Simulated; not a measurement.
One change: `C[O][Mg][NH2]` becomes `C[O][Zn][NH2]`.

PBE0-D4/def2-TZVP geometries, multiplicity 1. Each molecule was computed in one conformer, which needn't be the lowest.

Scalar relativity is left out up to krypton.

```tsv
property	`C[O][Mg][NH2]`
size of the dipole moment (B3LYP/def2-TZVPP) / D	0.64
size of the dipole moment (ωB97M-V/def2-TZVPP) / D	0.62
size of the dipole moment (PBE/def2-TZVPP) / D	0.71
HOMO–LUMO gap (B3LYP/def2-TZVPP) / eV	4.90
HOMO–LUMO gap (ωB97M-V/def2-TZVPP) / eV	9.07
LUMO energy (B3LYP/def2-TZVPP) / eV	-1.20
```

Give the same properties after the change, and the shifts. (Best estimate.)

The calculation gave: 
```json
{"property": "size of the dipole moment (B3LYP/def2-TZVPP) / D", "`C[O][Zn][NH2]`": "2.13", "shift": "1.49"}
{"property": "size of the dipole moment (ωB97M-V/def2-TZVPP) / D", "`C[O][Zn][NH2]`": "2.18", "shift": "1.56"}
{"property": "size of the dipole moment (PBE/def2-TZVPP) / D", "`C[O][Zn][NH2]`": "2.01", "shift": "1.30"}
{"property": "HOMO–LUMO gap (B3LYP/def2-TZVPP) / eV", "`C[O][Zn][NH2]`": "5.89", "shift": "0.99"}
{"property": "HOMO–LUMO gap (ωB97M-V/def2-TZVPP) / eV", "`C[O][Zn][NH2]`": "10.27", "shift": "1.20"}
{"property": "LUMO energy (B3LYP/def2-TZVPP) / eV", "`C[O][Zn][NH2]`": "-0.96", "shift": "0.24"}
```

With PBE0 the HOMO falls by 0.74 eV and the LUMO rises by 0.26 eV, so the gap widens by about 1.00 eV. PBE moves the HOMO by -0.73 eV and ωB97M-V by -0.72 eV. Dipoles are sizes alone; their direction can turn.

B3LYP here is the variant with VWN-RPA as its local correlation; programs differ in this.

Positive LUMOs are unbound, so they and the gaps depend on the basis.

Wall times of runs on species here (9 atoms): PBE0-D4/def2-TZVPP single point (2 runs), 0.9 to 2.4 s each; B97M-V/def2-TZVPP single point (2 runs), 2.2 to 8 s each; wB97M-V/def2-TZVPP single point (2 runs), 3.1 to 10 s each; PBE0-D4/def2-TZVP relaxation (2 runs), 14 to 18 s each; PBE0-D4/def2-TZVP vibrational analysis (2 runs), 45 to 92 s each. They ran on 4 threads of AMD EPYC 9R45 or Arm Neoverse N1. The hosts were shared, so the times are rough. The program was a development build.
